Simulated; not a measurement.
Results of a calculation; reference values are marked as such.
Question: Lr3+, configuration [Rn] 5f14 (the NIST ground configuration). Code: a radial shooting solver on a logarithmic mesh with Libxc functionals. Model: Dirac Kohn-Sham, LDA (Slater exchange, Perdew-Wang correlation), spin-unpolarised, spherical densities, finite nucleus; Fermi nuclear charge, rms radius 5.95 fm (estimated from 0.836 A^(1/3) + 0.57 fm). Some entries of the table are withheld. Estimate them.

orbital  occ.  eigenvalue (hartree)  <r^2> (bohr^2)
1s1/2       2             -5628.843       0.0001873
2s1/2       2             -1100.450             (1)
2p1/2       2             -1067.793        0.001801
2p3/2       4             -817.0561        0.002953
3s1/2       2             -288.0495         0.01762
3p1/2       2             -272.5514         0.01558
3p3/2       4             -213.1071         0.02158
3d3/2       4             -188.6449         0.01595
3d5/2       6             -177.4936         0.01751
4s1/2       2             -78.63130         0.07995
4p1/2       2             -71.30100         0.07841
4p3/2       4             -54.94251          0.1037
4d3/2       4                   (2)          0.1001
4d5/2       6                   (3)          0.1077
4f5/2       6             -25.26223         0.09576
4f7/2       8             -24.45616         0.09918
5s1/2       2             -19.12838             (4)
5p1/2       2             -16.02400          0.3395
5p3/2       4             -11.65082          0.4501
5d3/2       4              -7.11000          0.5359
5d5/2       6              -6.47044          0.5807
6s1/2       2              -3.53951           1.541
6p1/2       2              -2.58789           1.885
6p3/2       4              -1.89607           2.733
5f5/2       6              -1.43214           1.136
5f7/2       8              -1.33374           1.218
7s1/2       0              -0.94020           8.642
6d3/2       0              -0.90833             (5)
6d5/2       0              -0.86153             (6)
7p1/2       0              -0.72412           11.52
7p3/2       0              -0.61245           15.35
6f5/2       0              -0.32543           26.52
6f7/2       0              -0.32314           27.11

Answer: 
(1) 2s1/2 <r^2> (bohr^2): 0.002703
(2) 4d3/2 eigenvalue (hartree): -43.37332
(3) 4d5/2 eigenvalue (hartree): -40.52229
(4) 5s1/2 <r^2> (bohr^2): 0.3213
(5) 6d3/2 <r^2> (bohr^2): 5.391
(6) 6d5/2 <r^2> (bohr^2): 5.915

Time and hardware: the calculation behind this took 0.24 s of wall time on one thread (processor not recorded).
